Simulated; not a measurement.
Reaction (formal exchange of groups at a B–C bond): `CB([SiH3])[SiH3]` + `C=S` → `[SiH3]B([SiH3])C=S` + CH₄

Calculated with an electronic-structure code (gas phase, PBE0-D4/def2-TZVP geometries, no zero-point term in ΔE). CCSD(T)/CBS is the MP2 limit (def2-TZVPP, def2-QZVPP) plus CCSD(T) − MP2 in def2-TZVPP, frozen cores. This one scheme is used for every species. Functionals use def2-TZVPP. One conformer a species, not always the lowest. Close contacts that the SMILES don't draw, and that count in the energies: S···B 2.16 Å in `[SiH3]B([SiH3])C=S`.

CCSD(T)/CBS gives -61.1 kJ/mol.

Another level gave -81.3 kJ/mol. Which?
A. PBE0/def2-TZVPP
B. MP2/def2-TZVPP
C. SCS-MP2/def2-TZVPP
D. r2SCAN/def2-TZVPP

D. r2SCAN -81.3, PBE0 -70.0, SCS-MP2/def2-TZVPP -59.0, MP2/def2-TZVPP -74.4 kJ/mol.

Largest T1 diagnostic among the species: 0.021, so the coupled-cluster value is less sure than usual.

In def2-TZVPP, CCSD(T) changes the Hartree–Fock value by −42.7 kJ/mol (the triples alone add −12.5 kJ/mol) and MP2 changes it by −58.1 kJ/mol. From PBE to PBE0 (25 % exact exchange), in def2-TZVPP and without D4, ΔE moves by +11.2 kJ/mol.

CCSD(T)/CBS has its own doubt, a few kJ/mol and more with outer-core shells, so smaller differences from it don't rank the levels.

Wall times of runs on species here: PBE0-D4/def2-TZVP relaxation (4 runs), 0.85 to 68 s each. They ran on 2 to 4 threads of AMD EPYC 7R13 or Arm Neoverse V1 (where recorded), plus one NVIDIA H100 GPU for one of the runs. Some shared hosts and GPUs; development build.
